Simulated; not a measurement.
Species: the phosphorus ion P2+. Configuration: [Ne] 3s1 3p2 (not the ground configuration). All-electron calculation, scalar-relativistic Kohn-Sham, B86b exchange with PBE correlation, spin-unpolarised, spherical densities, point nucleus. Program: a radial shooting solver on a logarithmic mesh with Libxc functionals.

Local quantities along the radius. ELF = 1/(1 + alpha^2) is the electron localisation function; alpha = (tau - tau_W)/tau_unif compares the Pauli kinetic energy density with that of the uniform gas. tau is taken from the large components.

```
   r/bohr * ELF (the largest magnitude, 1, reaches the edge; | marks zero)
 0.003336 |                                                      *
 0.003761 |                                                      *
  0.00424 |                                                      *
 0.004781 |                                                      *
  0.00539 |                                                      *
 0.006078 |                                                      *
 0.006853 |                                                      *
 0.007726 |                                                      *
 0.008711 |                                                      *
 0.009822 |                                                      *
  0.01107 |                                                      *
  0.01259 |                                                      *
  0.01419 |                                                      *
    0.016 |                                                      *
  0.01804 |                                                      *
  0.02034 |                                                      *
  0.02293 |                                                      *
  0.02586 |                                                      *
  0.02916 |                                                      *
  0.03287 |                                                      *
  0.03706 |                                                      *
  0.04179 |                                                      *
  0.04712 |                                                      *
  0.05312 |                                                      *
   0.0599 |                                                      *
  0.06753 |                                                     *
  0.07614 |                                                    *
  0.08585 |                                                  *
   0.0968 |                                               *
   0.1091 |                                       *
   0.1231 |                             *
   0.1387 |                   *
   0.1577 |             *
   0.1778 |           *
   0.2005 |             *
    0.226 |                  *
   0.2548 |                          *
   0.2873 |                                  *
    0.324 |                                        *
   0.3653 |                                            *
   0.4118 |                                              *
   0.4643 |                                               *
   0.5236 |                                              *
   0.5903 |                                            *
   0.6656 |                                       *
   0.7504 |                            *
   0.8461 |             *
    0.954 |     *
    1.076 |   *
    1.213 |     *
    1.367 |              *
    1.542 |                            *
    1.738 |                                    *
    1.976 |                                     *
    2.228 |                                   *
    2.511 |                              *
    2.832 |                       *
    3.193 |              *
      3.6 |      *
    4.059 |  *
    4.576 |*
     5.16 *
    5.818 *
    6.559 *
```

On this mesh the ELF has minima near r = 0.18, 1.1 bohr, which separate the shells, and maxima near 0.46 (0.86), 2.0 (0.70).

Time and hardware: the calculation behind this took 0.09 s (wall time) on one thread (processor not recorded).
